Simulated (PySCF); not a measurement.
B(H)3(CO) anion (CH3BO), SMILES B.[C-]#[O+] (of its parts, which are bonded in the computed structure), charge -1, multiplicity 2.

Geometry: B3LYP-D3(BJ)/def2-SVPD. The multiplicity is an assumed one; other spin states were not compared. The isomer is the one that the SMILES or the coordinates give; other isomers of the formula were not compared.

Calculation: B3LYP-D3(BJ)/def2-SVPD (PySCF).

Frequencies are harmonic and unscaled.

Estimate the vibrational spectrum. (An estimate is asked for; the answer gives what the named calculation found.)


| mode | ν (cm⁻¹) | IR (km/mol) | moving atoms (share of kinetic energy) |
|---|---|---|---|
| 1 | 84 | 0.1 | H 55 %, C 31 %, O 14 % |
| 2 | 386 | 1.4 | C 36 %, O 30 %, H 26 % |
| 3 | 713 | 8.2 | B 43 %, C 24 %, H 20 %, O 13 % |
| 4 | 778 | 12.8 | H 68 %, B 19 %, C 13 % |
| 5 | 839 | 24.4 | H 58 %, B 21 %, C 19 % |
| 6 | 1080 | 19.0 | H 81 %, B 19 % |
| 7 | 1126 | 35.7 | H 92 % |
| 8 | 1131 | 4.5 | H 95 % |
| 9 | 1821 | 321.1 | C 60 %, O 40 % |
| 10 | 2277 | 253.6 | H 95 % |
| 11 | 2335 | 227.6 | H 92 % |
| 12 | 2343 | 278.0 | H 90 %, B 10 % |
